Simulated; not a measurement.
Values are calculated unless marked as measured or tabulated.
Q: Hs2+, configuration [Rn] 5f14 6d5 7s1. Level of theory: scalar-relativistic Kohn-Sham, r2SCAN, spin-unpolarised, spherical densities, finite nucleus; meta-GGA in the generalised Kohn-Sham scheme; Fermi nuclear charge, rms radius 5.97 fm (estimated from 0.836 A^(1/3) + 0.57 fm); hard spherical wall at 20 bohr (a radial shooting solver on a logarithmic mesh with Libxc functionals). Some entries of the table are withheld. Estimate them.

orbital  occ.  eigenvalue (eV)  <1/r> (bohr^-1)
1s          2        -174320.9            170.6
2s          2        -34915.40            40.33
2p          6              (1)            29.85
3s          2        -9289.424            14.51
3p          6        -7134.176              (2)
3d         10        -5717.593            10.55
4s          2        -2616.035            6.350
4p          6        -1916.066            5.277
4d         10        -1373.975              (3)
4f         14        -856.0242              (4)
5s          2        -664.0464            2.971
5p          6        -435.6732            2.469
5d         10        -241.8260            2.101
6s          2        -125.8487            1.317
6p          6              (5)            1.012
5f         14         -63.2753            1.631
7s          1         -23.7491           0.5105
6d          5         -23.1252           0.6796
7p          0         -13.4464           0.3699

A: 
(1) 2p eigenvalue (eV): -26902.84
(2) 3p <1/r> (bohr^-1): 11.66
(3) 4d <1/r> (bohr^-1): 4.731
(4) 4f <1/r> (bohr^-1): 4.375
(5) 6p eigenvalue (eV): -67.6763

Cost: the calculation behind this took 0.22 s of wall time on one thread (processor not recorded).
